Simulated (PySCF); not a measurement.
# Correlation energy of Pa³⁺ (protactinium, charge +3)

[Rn] 5f2, one real determinant. All numbers are calculated (PySCF 2.14, scalar relativity by spin-free X2C-1e, in cc-pVTZ-X2C (11s10p8d6f3g1h, 161 functions)). Frozen: [Kr] 4d10 4f14; 28 electrons correlated.

MP2 pair energies summed by pair of shells (mhartree):

```csv
pair,energy,share (%)
5d-5d,-255.10,25.7
5d-6p,-170.87,17.2
6p-6p,-116.64,11.8
5p-5d,-89.01,9.0
5d-5f,-83.03,8.4
5f-6p,-74.72,7.5
5d-6s,-48.91,4.9
6s-6p,-37.44,3.8
5p-5p,-22.98,2.3
5p-6p,-17.15,1.7
5s-5d,-14.65,1.5
5f-6s,-13.57,1.4
5p-5f,-10.23,1.0
5p-6s,-10.05,1.0
5s-5p,-9.69,1.0
6s-6s,-5.92,0.6
5f-5f,-5.13,0.5
5s-6p,-1.79,0.2
5s-5s,-1.76,0.2
5s-5f,-1.37,0.1
5s-6s,-0.88,0.1
```

Total MP2 correlation energy: -990.90 mhartree.

Same-spin part -352.65 and opposite-spin part -638.25 mhartree; SCS-MP2 scales them by 1/3 and 6/5 to -883.45 mhartree.

The reference is one real determinant that mixes LS terms of this configuration.

This basis was not built for core-valence correlation, so the inner-shell part is incomplete.

Run time: the PySCF run behind this took 6.6 s of wall time on 2 threads of Arm Neoverse N1. The host was shared with other jobs, which can slow a run. Work shared with other runs, such as the integrals, isn't counted.
